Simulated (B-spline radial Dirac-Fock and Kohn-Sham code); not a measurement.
Elastic scattering of 519 eV positrons by the free darmstadtium atom

Calculated with an atomic code on a B-spline grid, using relativistic (Dirac) partial waves in the static field of the Dirac-Fock atom, without polarisation or absorption potentials.

The run's input, task.json:

```json
{"items": [{
  "Z": 110,
  "q": 0,
  "cfg": [[1, 0, 2], [2, 0, 2], [2, 1, 6], [3, 0, 2], [3, 1, 6], [3, 2, 10], [4, 0, 2], [4, 1, 6], [4, 2, 10], [4, 3, 14], [5, 0, 2], [5, 1, 6], [5, 2, 10], [5, 3, 14], [6, 0, 2], [6, 1, 6], [6, 2, 9], [7, 0, 1]],
  "A": 282,
  "rrms": 6.0522,
  "do": "elastic",
  "energies": [[519.0, 1]],
  "theta": [5, 10, 15, 20, 25, 30, 35, 40, 45, 50, 55, 60, 65, 70, 75, 80, 85, 90, 95, 100, 105, 110, 115, 120, 125, 130, 135, 140, 145, 150, 155, 160, 165, 170, 175]
}]}
```

Run with: `python xray2_run.py task.json out`

| θ (°) | dσ/dΩ (Å²/sr) |
| --- | --- |
| 5 | 20.1 |
| 10 | 8.43 |
| 15 | 3.03 |
| 20 | 1.30 |
| 25 | 0.727 |
| 30 | 0.472 |
| 35 | 0.328 |
| 40 | 0.237 |
| 45 | 0.178 |
| 50 | 0.138 |
| 55 | 0.109 |
| 60 | 0.0889 |
| 65 | 0.0737 |
| 70 | 0.0620 |
| 75 | 0.0530 |
| 80 | 0.0459 |
| 85 | 0.0402 |
| 90 | 0.0356 |
| 95 | 0.0318 |
| 100 | 0.0287 |
| 105 | 0.0261 |
| 110 | 0.0240 |
| 115 | 0.0222 |
| 120 | 0.0206 |
| 125 | 0.0193 |
| 130 | 0.0183 |
| 135 | 0.0173 |
| 140 | 0.0165 |
| 145 | 0.0159 |
| 150 | 0.0154 |
| 155 | 0.0149 |
| 160 | 0.0146 |
| 165 | 0.0143 |
| 170 | 0.0141 |
| 175 | 0.0140 |

The total elastic cross section is 3.55 Å², the first transport cross section 0.509 Å² and the second, weighted with (3/2) sin²θ, 0.893 Å². The mean deflection is ⟨1 − cos θ⟩ = 0.143, and 3.9 % of the collisions scatter beyond 90°.

Phase shifts modulo π (rad) for κ = −1 to −5: -1.359, -0.140, 0.768, 1.428, -1.240.
